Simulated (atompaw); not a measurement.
## Pseudopotential generation for Al: PAW (atompaw), PBE, scalar-relativistic.

atompaw 4.2.0.5 input, output lines left out:

```
Al 13
GGA-PBE scalarrelativistic loggrid 1500 logderivrange -3 5 201
3 3 0 0 0 0
3 1 1
0 0 0
c
c
v
c
v
2
2.40 1.75 1.90 2.30
y
4.25
n
y
0.3
n
y
-0.15
y
2.55
n
custom polynom vanderbiltortho sinc
3 0 vpsmatchnc
2.20
2.20
2.40
2.40
2.35
2.35
```

All-electron outer shells of the reference configuration (PBE, scalar-relativistic, ld1.x):

```csv
shell,level (eV),outermost node (bohr),outermost maximum (bohr)
2s,-108.17,0.16,0.50
2p,-69.64,–,0.43
3s,-7.75,0.80,2.09
3p,-2.71,0.82,2.64
```

Problem. Does this generation succeed?

Solution. No. atompaw 4.2.0.5 stopped with "atompaw: The overlap operator has at least one negative eigenvalue!": the overlap operator built from these waves and projectors is not positive definite.

The atompaw run behind this lasted 2.3 s of wall time on one thread (processor not recorded).
